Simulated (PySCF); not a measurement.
Geometry:
```
atom   x (Å)   y (Å)   z (Å)
 Mo1  -0.002   0.001   0.005
  N2  -0.028  -0.005   2.295
  H3  -0.485   0.822   2.675
  H4   0.907  -0.031   2.698
  H5  -0.528  -0.810   2.669
  N6   0.024   0.003  -2.286
  H7   0.528   0.805  -2.660
  H8  -0.910   0.031  -2.691
  H9   0.480  -0.826  -2.664
 C10   2.018  -0.011   0.002
 O11   3.173  -0.018   0.002
 C12  -2.022   0.015  -0.014
 O13  -3.177   0.022  -0.045
 C14   0.010   2.021   0.016
 O15   0.017   3.176   0.028
 C16  -0.015  -2.020   0.011
 O17  -0.021  -3.175   0.020
```

- σ from GIAO-B3LYP/pcSseg-1 (def2-TZVP on Mo)
- geometry from PBE0-D3(BJ)/def2-SVP
- run in PySCF
- one conformer, fast rotation and ring inversion assumed for equivalent nuclei, no solvent, scalar relativity only through the core potential

Referencing at the same level of theory: TMS for 13C, 1H; NH3 for 15N; 17O vs H2O.

| atoms | nucleus | count | δ (ppm) |
| --- | --- | --- | --- |
| H3/H4/H5/H7/H8/H9 | 1H | 6 | 0.69 |
| O11/O13/O15/O17 | 17O | 4 | 416.0 |
| C10/C12/C14/C16 | 13C | 4 | ? |
| N2/N6 | 15N | 2 | ? |

Complete the table.

Answers


- C10/C12/C14/C16: 219.4 ppm, carbon bonded to Mo, O
- N2/N6: -15.7 ppm, nitrogen bonded to Mo, 3 H

Mo is described by an effective core potential, so it has no shielding of its own here; spin–orbit effects on the atoms bonded to it, which can be large, are absent, and the values of these neighbours are rough. OH/NH shifts are gas-phase values; hydrogen bonding in solution moves them, usually downfield. Shifts are as computed, not scaled to solution data. Of 1309 compounds with measured shifts, 239 miss one by over three times the rms of a fit or turn the order of signals round; such compounds aren't used in these exercises. Unscaled 17O shifts of doubly bonded oxygen tend to come out too high, by tens of ppm or more. Experimental scales use liquid or dissolved standards, which lie at an offset from isolated NH3 (liquid NH3: subtract about 20 ppm) and H2O (liquid H2O: subtract about 36 ppm).

The B3LYP/pcSseg-1 Mo:def2-TZVP NMR shielding run behind this (17 atoms in its input) took 2.3 min on one thread of Intel Xeon at 2.5 GHz, with a peak memory of 1.4 GiB. The host was shared with other jobs, which can slow a run.
